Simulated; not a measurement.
Results of a calculation; reference values are marked as such.
Species: Cd I. Configuration: [Kr] 4d10 5s2. Code: a radial shooting solver on a logarithmic mesh with Libxc functionals. Model: Dirac Kohn-Sham, PW91, spin-unpolarised, spherical densities, point nucleus.

Radial electron density D(r) = 4 pi r^2 rho(r):

| r (bohr) | D(r) (e/bohr) |
|---|---|
| 0.003051 | 9.000 |
| 0.004135 | 14.33 |
| 0.005649 | 22.23 |
| 0.007656 | 32.43 |
| 0.01038 | 44.23 |
| 0.01418 | 55.50 |
| 0.01921 | 61.81 |
| 0.02604 | 60.81 |
| 0.03557 | 55.08 |
| 0.04821 | 54.64 |
| 0.06534 | 65.86 |
| 0.08926 | 77.76 |
| 0.121 | 70.55 |
| 0.1639 | 54.48 |
| 0.224 | 57.52 |
| 0.3035 | 62.13 |
| 0.4114 | 39.59 |
| 0.562 | 18.93 |
| 0.7617 | 19.86 |
| 1.032 | 17.72 |
| 1.399 | 9.238 |
| 1.911 | 3.673 |
| 2.59 | 1.543 |
| 3.511 | 0.5952 |
| 4.796 | 0.1519 |
| 6.5 | 0.02343 |
| 8.809 | 0.001378 |

D(r) has 4 maxima, at r = 0.0215, 0.0944, 0.280, 0.838 bohr, and minima at 0.0424, 0.183, 0.619 bohr, inside which lie 2.04, 11.21, 29.00 electrons.

Timing: the run behind this needed 0.22 s (wall time) on one thread (processor not recorded).
